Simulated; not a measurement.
Cost against result

Saddle point of CH13FOSi4Zn, closed shell (CH₁₂OSi₄Zn ([CH3][Zn][O][Si]([SiH3])([SiH3])[SiH3]) + HF → ZnSi₄H₉OF ([F][Zn][O][Si]([SiH3])([SiH3])[SiH3]) + CH₄; bonds formed: Zn1–F9, C2–H8; bonds broken: Zn1–C2, H8–F9), PBE0-D4/def2-TZVP structure:

Zn1  (-0.829, 0.768, 1.720)
C2  (-1.649, 1.088, 3.630)
O3  (0.387, -0.090, 0.750)
Si4  (0.702, -0.452, -0.815)
Si5  (-0.691, 0.683, -2.331)
Si6  (0.397, -2.748, -1.203)
Si7  (2.920, 0.092, -1.354)
H8  (-2.108, 1.754, 2.504)
F9  (-2.259, 2.142, 1.371)
H10  (-1.933, 0.059, 3.858)
H11  (-0.721, 1.344, 4.146)
H12  (-2.421, 1.717, 4.087)
H13  (-0.386, 0.243, -3.720)
H14  (-0.501, 2.159, -2.248)
H15  (-2.125, 0.390, -2.047)
H16  (0.689, -3.066, -2.629)
H17  (-1.009, -3.152, -0.915)
H18  (1.294, -3.572, -0.345)
H19  (3.184, -0.265, -2.776)
H20  (3.171, 1.551, -1.184)
H21  (3.888, -0.647, -0.497)
(Å)

Barriers are electronic and count from the start structure reached by relaxing down the imaginary mode.

Program: an electronic-structure code. Basis: as named in each row. Cores are frozen in the correlated methods. The 3s and 3p shells of Cu and Zn are frozen; filled d shells are correlated. B3LYP uses VWN-RPA correlation. Extrapolation: Hartree–Fock as exp(−7.88 √X), correlation as X^−2.97.

Times are rough, for one single point on 4 threads of a shared host (AMD EPYC 7R13), with one NVIDIA H100 (or a share of it) where marked.

The estimate by CCSD(T) at an estimated basis limit (MP2 extrapolated from triple and quadruple zeta, plus CCSD(T) − MP2 in triple zeta) is 93.3 kJ/mol.

```
      method       basis   time (s)  barrier (kJ/mol)  method less estimate
       SPW92    def2-SVP          2              58.1                 -35.2
          HF      STO-3G          2             191.8                  98.4
      PBE-D4    def2-SVP          3              73.1                 -20.3
    B3LYP-D4       6-31G          4              60.9                 -32.4
     PBE0-D4    def2-SVP          5              80.8                 -12.5
    BHLYP-D4  def2-TZVPP   6 (H100)             104.1                  10.8
CAM-B3LYP-D4  def2-TZVPP   6 (H100)              95.7                   2.4
  RPA on PBE  def2-TZVPP   6 (H100)              95.8                   2.4
      PBE-D4      STO-3G          8              54.7                 -38.7
       SPW92  def2-TZVPP   8 (H100)              71.6                 -21.8
      PBE-D4  def2-TZVPP   8 (H100)              85.8                  -7.5
  r2SCAN0-D4  def2-TZVPP   8 (H100)              89.1                  -4.3
    PBE-QIDH  def2-TZVPP   8 (H100)              91.4                  -2.0
     PBE0-D4  def2-TZVPP   8 (H100)              90.5                  -2.9
     BLYP-D4  def2-TZVPP   9 (H100)              97.3                   3.9
      B2PLYP  def2-TZVPP   9 (H100)              96.6                   3.2
     wB97X-V  def2-TZVPP  10 (H100)              92.3                  -1.0
     wB97M-V  def2-TZVPP  10 (H100)              96.3                   2.9
    B3LYP-D4  def2-TZVPP  10 (H100)              99.6                   6.3
     CCSD(T)    def2-SVP  11 (H100)              91.5                  -1.9
   r2SCAN-D4  def2-TZVPP  11 (H100)              84.1                  -9.2
      B97M-V  def2-TZVPP  11 (H100)              97.8                   4.5
     wB97M-V    def2-SVP         16              87.3                  -6.1
         MP2  def2-QZVPP  20 (H100)              94.5                   1.2
     CCSD(T)  def2-TZVPP  82 (H100)              96.2                   2.8
```

All methods are single points on the PBE0-D4 structures.

No T1 diagnostic of these runs exceeds 0.016.

Labels in which every atom is bracketed show which atoms are joined, not bond orders.
